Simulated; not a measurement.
Program: an electronic-structure code. Geometries: PBE0-D4/def2-TZVP. ΔE: electronic, gas phase. CCSD(T)/CBS is the MP2 limit (def2-TZVPP, def2-QZVPP) plus CCSD(T) − MP2 in def2-TZVPP, frozen cores. This one scheme is used for every species. Functionals use def2-TZVPP. One conformer a species, not always the lowest.

Reaction (cleavage of the Al–Si bond): `C[SiH](C)[AlH][NH2]` + `BO` → `B[O][AlH][NH2]` + `C[SiH2]C`

**Question.** Is it downhill or uphill in electronic energy at CCSD(T)/CBS, and by how much? (Estimate.)

**Answer.** The calculation gave: Downhill: ΔE = -34.2 kcal/mol.

**Question.** What do these levels give: ωB97M-V, B2PLYP, MP2/def2-TZVPP, SCS-MP2/def2-QZVPP, HF/CBS(def2), CCSD/CBS(def2)? (An estimate is asked.)

**Answer.** The program gave: ωB97M-V -35.4, B2PLYP -36.3, MP2/def2-TZVPP -36.0, SCS-MP2/def2-QZVPP -37.1, HF/CBS(def2) -41.8, CCSD/CBS(def2) -35.4 kcal/mol.

Largest T1 diagnostic among the species: 0.014.

From PBE to PBE0 (25 % exact exchange), in def2-TZVPP and without D4, ΔE moves by −2.0 kcal/mol. In def2-TZVPP, CCSD(T) changes the Hartree–Fock value by +7.2 kcal/mol (the triples alone add +1.2 kcal/mol) and MP2 changes it by +5.2 kcal/mol.

Wall-clock times of runs on species here (5 to 15 atoms): PBE0-D4/def2-TZVPP single point (4 runs), 0.65 to 4.7 s each on 2 to 4 threads; PBE0-D4/def2-TZVP vibrational analysis (3 runs), 13 s to 1.9 min each on 2 threads. The processor was Arm Neoverse V1 (where recorded). Some hosts were shared, so the times are rough. The program was a development build.
